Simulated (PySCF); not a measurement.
# One molecule, many inputs

Molecule: SMILES c1nnc(CC)o1, C4H6N2O; geometry GFN2-xTB.

Bonds (- single, = double, # triple, : aromatic): C1-C2 1.531 Å, C2-C3 1.481 Å, C3:N4 1.292 Å, N4:N5 1.349 Å, N5:C6 1.286 Å, C6:O7 1.344 Å, O7:C3 1.355 Å. C1 carries H8, H9, H10; C2 carries H11, H12; C6 carries H13.

All runs: PySCF 2.14.0 with density-fitted response routines, non-relativistic, gas phase unless a solvent (IEF-PCM) is named; grid level 2, GIAOs and SCF threshold 1e-9 unless changed. The yardstick, PBE0/pcSseg-1, gives these isotropic shieldings σ (ppm, equivalent atoms averaged): C3 12.0, C6 28.5, C2 163.1, C1 169.8, N4 -75.1, O7 5.9, H13 23.55.

Q: What do these inputs give? (1) BP86/pcSseg-1; grid level 4; (2) PBE/pcSseg-1; (3) PBE0/6-31G*; conv 1e-06; guess sap; (4) PBE0/pcSseg-1; aux def2-qzvpp-jkfit; (5) solvent dimethylsulfoxide; WP04/pcSseg-1; damp 0.2

A: 
| run | outcome | functions | wall time | C3 | C6 | C2 | C1 | N4 | O7 | H13 |
| --- | --- | --- | --- | --- | --- | --- | --- | --- | --- | --- |
| 1 | converged | 149 | 32 s | 10.3 | 27.4 | 157.2 | 164.5 | -74.4 | -1.0 | 23.64 |
| 2 | converged | 149 | 21 s | 10.8 | 27.9 | 157.6 | 165.0 | -74.6 | -2.2 | 23.58 |
| 3 | converged | 110 | 8.8 s | 34.8 | 50.2 | 174.4 | 180.1 | -35.3 | 38.4 | 24.49 |
| 4 | converged | 149 | 12 s | 12.0 | 28.5 | 163.1 | 169.8 | -75.1 | 5.9 | 23.55 |
| 5 | converged | 149 | 19 s | -7.2 | 10.7 | 148.5 | 156.4 | -74.5 | -6.2 | 23.50 |

Times are on 1 thread of an Arm Neoverse V1, shared host.

Q: Comment on the technical settings.

A: 
- Run 3: The orbital basis differs from the yardstick's, which in itself moves the values. A loose SCF threshold (1e-06) leaves errors in the orbitals that response properties inherit. The starting guess changes the path of the SCF (11 cycles), not the solution, provided the same state is reached.
- Run 4: The other auxiliary basis adds little: it changes only the density-fitting error.
- Run 5: The functional and medium differ from the yardstick's, which in itself moves the values. The damping changes the path of the SCF (18 cycles), not the solution, provided the same state is reached.
